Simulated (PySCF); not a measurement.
Geometries of 4 isomers of C3H6OSi, from PBE0-D3(BJ)/def2-SVP geometry optimisation, gas phase in PySCF 2.14.0. One conformer each, no zero-point energy, no frequencies.

Question: Which isomer lies lowest at this level?
A.
```xyz
11
angstrom
Si     1.493    0.174   -0.702
O      0.145    0.357    0.261
C     -1.079   -0.269   -0.018
C     -1.981   -0.566    1.108
C     -1.388   -1.595    0.567
H      1.204    0.590   -2.112
H      2.552    1.043   -0.124
H      1.957   -1.249   -0.724
H     -1.472    0.030   -1.005
H     -2.631   -0.154    1.878
H     -1.187   -2.664    0.561
```
B.
```xyz
11
angstrom
C     -1.593    0.695   -0.171
C     -1.218   -0.589   -0.171
C      0.187   -1.030   -0.008
O      0.466   -2.212    0.009
Si     1.632    0.261    0.195
H     -0.865    1.506   -0.055
H     -2.639    0.990   -0.284
H     -1.944   -1.401   -0.288
H      1.458    1.035    1.463
H      2.901   -0.515    0.237
H      1.657    1.231   -0.943
```
C.
```xyz
11
angstrom
C      1.397   -0.211   -0.406
C     -0.070   -0.391   -0.274
C     -0.855   -1.477   -0.459
O     -2.182   -1.198   -0.218
Si    -1.678    0.426    0.140
H      1.649    0.576   -1.136
H      1.860    0.083    0.550
H      1.886   -1.141   -0.739
H     -0.611   -2.505   -0.760
H     -2.280    1.417   -0.796
H     -1.993    0.813    1.544
```
D.
```xyz
11
angstrom
C     -1.831    0.780   -0.773
C     -1.139    0.052    0.111
Si     0.520   -0.722   -0.255
C      1.839    0.163    0.852
O      2.363   -0.364    1.801
H     -1.472    0.948   -1.795
H     -2.793    1.241   -0.520
H     -1.562   -0.080    1.116
H      0.862   -0.471   -1.690
H      0.553   -2.178    0.065
H      2.085    1.236    0.599
```

Answer: C. That is `CC1=CO[SiH2]1`, 19.3 kcal/mol below the next.

```
        SMILES              atoms numbered as above      E (Eh)  relative (kcal/mol)  relative (kJ/mol)  dipole (D)
 CC1=CO[SiH2]1   [CH3:1][C:2]1=[CH:3][O:4][SiH2:5]1  -482.05096                  0.0                0.0        1.60
C=CC(=O)[SiH3]  [CH2:1]=[CH:2][C:3](=[O:4])[SiH3:5]  -482.02018                 19.3               80.8        2.79
  C=C[SiH2]C=O   [CH2:1]=[CH:2][SiH2:3][CH:4]=[O:5]  -482.01281                 23.9              100.2        2.66
 [SiH3]OC1C=C1   [SiH3:1][O:2][CH:3]1[CH:4]=[CH:5]1  -481.99456                 35.4              148.1        1.32
```

As drawn, the lowest has a four-membered ring and an Si–C bond, which the highest lacks; the highest has a three-membered ring, which the lowest lacks.

Cost: 4 timed runs behind this (PBE0-D3(BJ)/def2-SVP geometry optimisation; inputs of 11 atoms) took 22 to 23 s of wall time each, on one thread of Arm Neoverse V1 or Arm Neoverse V2 (where recorded). Some hosts were shared with other jobs.
